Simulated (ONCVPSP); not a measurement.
# tin (Sn): what ONCVPSP 4.0.1 does with a changed input

Command:

```bash
oncvpspnr.x < Sn.dat > Sn.out
```

Input:

```
# ATOM AND REFERENCE CONFIGURATION
# atsym  z   nc   nv     iexc    psfile
  Sn 50.00    9    2        4      upf
#
#   n    l    f
    1    0    2.00
    2    0    2.00
    2    1    6.00
    3    0    2.00
    3    1    6.00
    3    2   10.00
    4    0    2.00
    4    1    6.00
    4    2   10.00
    5    0    2.00
    5    1    2.00
#
# PSEUDOPOTENTIAL AND OPTIMIZATION
# lmax
    2
#
#   l,   rc,      ep,       ncon, nbas, qcut
    0    1.75    0.00    4    9    4.30
    1    2.75    0.00    4    8    2.50
    2    7.00    0.33    4    7    3.40
#
# LOCAL POTENTIAL
# lloc, lpopt,  rc(5),   dvloc0
    4    3    1.20    1.00
#
# VANDERBILT-KLEINMAN-BYLANDER PROJECTORs
# l, nproj, debl
    0    2    2.70
    1    2    3.20
    2    3    3.30
#
# MODEL CORE CHARGE
# icmod, fcfact, rcfact
    0    0.00    0.00
#
# LOG DERIVATIVE ANALYSIS
# epsh1, epsh2, depsh
   -2.00    5.00    0.02
#
# OUTPUT GRID
# rlmax, drl
    6.00    0.01
#
# TEST CONFIGURATIONS
# ncnf
    4
# nvcnf
#   n    l    f
    2
    5    0    2.00
    5    1    1.00
#
    2
    5    0    2.00
    5    1    0.00
#
    2
    5    0    1.00
    5    1    0.00
#
    2
    5    0    0.00
    5    1    4.00
#
```

This is an input that runs to its end, with one change: rc of l = 2 set to 7.00 bohr. The unchanged file is no sound one. Note: ghosts flagged at negative energy: s at -78.1 eV; GHOST(+) flagged for p at 79.9 eV, d at 229.1 eV. A true bound ghost makes a file unfit for plane-wave use.

Task: How does the run end?

Result: The program refuses the input: "test_data: must have rlmax>rcmax". (oncvpspnr.x prints a scalar-relativistic banner.)

```
ONCVPSP  (Optimized Norm-Conservinng Vanderbilt PSeudopotential)
scalar-relativistic version 4.0.1

test_data: must have rlmax>rcmax
ERROR: test_data found   1 ERROR; stopping
```
